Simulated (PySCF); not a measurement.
Compound: SnEt(OEt)3, C8H20O3Sn.
Cartesian coordinates in Å at the PBE0-D3(BJ)/def2-SVP level; atoms count from 1:
```
atom  x, y, z in Å
Sn1    0.268   -0.132    0.917
C2    -0.036   -0.040    3.032
C3     0.974   -0.892    3.789
H4    -1.071   -0.372    3.206
H5     0.021    1.023    3.312
H6     0.797   -0.835    4.875
H7     0.909   -1.951    3.497
H8     2.007   -0.560    3.603
O9     2.131    0.243    0.379
C10    2.503    1.234   -0.548
C11    2.048    0.935   -1.962
H12    2.128    2.232   -0.248
H13    3.607    1.292   -0.515
H14    2.437    1.688   -2.666
H15    2.408   -0.055   -2.284
H16    0.948    0.953   -2.021
O17   -0.797    1.131   -0.197
C18   -2.201    1.153   -0.134
C19   -2.725    2.134   -1.158
H20   -2.629    0.149   -0.334
H21   -2.554    1.450    0.875
H22   -3.824    2.191   -1.126
H23   -2.315    3.138   -0.969
H24   -2.420    1.829   -2.171
O25   -0.136   -1.994    0.376
C26    0.157   -2.488   -0.906
C27   -0.832   -2.016   -1.954
H28    1.186   -2.218   -1.216
H29    0.133   -3.591   -0.841
H30   -0.609   -2.459   -2.938
H31   -1.857   -2.302   -1.671
H32   -0.801   -0.920   -2.059
```

Computed with PySCF, TDDFT CAM-B3LYP/def2-SVPD, vertical, gas phase, core orbitals frozen in the response, def2 core potentials past Kr. Spin–orbit coupling is left out.

Ground-to-excited transition dipoles (e·a0, same axes as the geometry; the sign carries no meaning), for the states with f of 0.002 or more among the lowest 7:

| state | E (eV) | μx | μy | μz |
| --- | --- | --- | --- | --- |
| S1 | 5.895 | -0.015 | -0.278 | -0.555 |
| S2 | 5.928 | 0.121 | 0.062 | 0.415 |
| S3 | 6.029 | -0.388 | 0.170 | -0.164 |
| S4 | 6.476 | 0.417 | 0.465 | -0.372 |
| S5 | 6.666 | -0.450 | 0.430 | -0.468 |
| S6 | 6.944 | -0.088 | 0.084 | 0.604 |
| S7 | 7.351 | -0.163 | 0.228 | 0.078 |

Work out the oscillator strengths.

f = (2/3) ΔE |μ|² with ΔE in hartree (27.2114 eV).

```csv
state,|μ|² (au),|μ| (D),f
S1,0.386,1.58,0.056
S2,0.191,1.11,0.028
S3,0.206,1.15,0.030
S4,0.528,1.85,0.084
S5,0.606,1.98,0.099
S6,0.380,1.57,0.065
S7,0.084,0.74,0.015
```

What angle do the transition dipoles of S5 and S7 make?

|cos θ| = |μa·μb| / (|μa| |μb|) = 0.60, so θ ≈ 53° (taken between 0 and 90°, since the signs are arbitrary).

What peak molar absorption coefficient would the strongest computed level give as a lone Gaussian band 0.4 eV wide at half height?

ε(max) = 2.175×10⁸ f / FWHM, with the width in cm⁻¹. S5: 2.175×10⁸ × 0.0990 / 3226 ≈ 6700 L mol⁻¹ cm⁻¹.

One conformer stands for the species.

The TDDFT CAM-B3LYP/def2-SVPD run behind this (32 atoms in its input) took 4 min of wall time on 2 threads of Intel Xeon Platinum 8488C, with a peak memory of 4.2 GiB. The host was shared, so the time is rough.
